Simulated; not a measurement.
The numbers below are computed, except where a source is named.
Ionisation ladder of thorium, from Th XLV to Th LXVI. Each ion is in the ground configuration listed by NIST, and IE = E(next ion) - E(this ion). Code: a radial shooting solver on a logarithmic mesh with Libxc functionals. Model: Dirac Kohn-Sham, exchange-only PBE, spin-unpolarised, spherical densities, finite nucleus; open shells fill j = l - 1/2 first; Fermi nuclear charge, rms radius 5.7848 fm.

species	configuration	E (hartree)	IE, Delta-SCF (eV)	IE, NIST (eV)	kind	error (eV)
Th XLV	[Kr] 4d10	-25296.3771	2388.8	2390	theory	-1.2
Th XLVI	[Kr] 4d9	-25208.5918	2457.7	2455	theory	+2.7
Th XLVII	[Kr] 4d8	-25118.2718	2527.3	2524	theory	+3.3
Th XLVIII	[Kr] 4d7	-25025.3957	2597.4	2598	theory	-0.6
Th XLIX	[Kr] 4d6	-24929.9428	2668.1	2669	theory	-0.9
Th L	[Kr] 4d5	-24831.8924	2739.3	2737	theory	+2.3
Th LI	[Kr] 4d4	-24731.2242	2865.6	2864	theory	+1.6
Th LII	[Kr] 4d3	-24625.9142	2939.5	2935	theory	+4.5
Th LIII	[Kr] 4d2	-24517.8902	3013.9	3013	theory	+0.9
Th LIV	[Kr] 4d1	-24407.1325	3088.8	3086	theory	+2.8
Th LV	[Kr]	-24293.6219	3379.1	3375	theory	+4.1
Th LVI	[Ar] 3d10 4s2 4p5	-24169.4440	3451.3	3445	theory	+6.3
Th LVII	[Ar] 3d10 4s2 4p4	-24042.6113	3523.7	3522	theory	+1.7
Th LVIII	[Ar] 3d10 4s2 4p3	-23913.1159	3596.4	3593	theory	+3.4
Th LIX	[Ar] 3d10 4s2 4p2	-23780.9516	3956.4	3943	theory	+13.4
Th LX	[Ar] 3d10 4s2 4p1	-23635.5573	4035.5	4025	theory	+10.5
Th LXI	[Ar] 3d10 4s2	-23487.2552	4251.0	4230	theory	+21.0
Th LXII	[Ar] 3d10 4s1	-23331.0329	4329.4	4313	semi-emp.	+16.4
Th LXIII	[Ar] 3d10	-23171.9310	6973.1	6972	theory	+1.1
Th LXIV	[Ar] 3d9	-22915.6727	7139.4	7130	theory	+9.4
Th LXV	[Ar] 3d8	-22653.3037	7307.1	7299	theory	+8.1
Th LXVI	[Ar] 3d7	-22384.7713	7476.3	7480	theory	-3.7

Reference values: NIST Atomic Spectra Database (exp. = measured, semi-emp. = semi-empirical, theory = theoretical value adopted there). The ionisation energy per charge of the ion left behind rises most, in proportion, at Th LXIII ([Ar] 3d10), from 69.829 to 110.68 eV. Spin polarisation and multiplet splitting are left out, so open shells lie too high by an amount that depends on their filling.

Beside tabulated values, note that spin-unpolarised runs miss the spin-polarisation part of the exchange energy of open shells.

Time and hardware: 23 timed runs behind this took 0.06 to 0.09 s of wall time each (median 0.08 s), on one thread (processor not recorded).
